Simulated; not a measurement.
The numbers below are computed, except where a source is named.
The astatine anion At-, [Rn], held by a Watson sphere: a shell of charge +1 at radius R that stands for the Madelung well of a crystal (potential energy -1/R inside, -1/r outside, in hartree with lengths in bohr). Level of theory: scalar-relativistic Kohn-Sham, PBEsol, spin-polarised, spherical densities, point nucleus (a radial shooting solver on a logarithmic mesh with Libxc functionals). Response by self-consistent Sternheimer equations with the Hartree and adiabatic LDA kernel, the relativistic mass of each level held fixed and spin-orbit coupling left out. The sphere does not respond.

R (bohr)  e(5d) (eV)  e(6s) (eV)  e(6p) (eV)  <r> 6p (bohr)  sum of <r^2> (bohr^2)  X-ray form factor at sin(theta)/lambda = 0.2 1/angstrom  alpha (bohr^3)
3.64         -38.243     -18.498      -6.335          2.741                  88.92                                                   71.476           55.41
4.01         -37.947     -18.138      -5.990          2.770                  90.22                                                   71.473           60.10
4.41         -37.634     -17.778      -5.631          2.794                  91.38                                                   71.473           64.99
5.2          -37.052     -17.146      -4.987          2.827                  93.05                                                   71.477           73.66
6.04         -36.507     -16.579      -4.408          2.847                  94.17                                                   71.481           81.11

Cost: 5 timed runs behind this needed 0.68 to 0.71 s of wall time each (median 0.7 s), on one thread (processor not recorded).
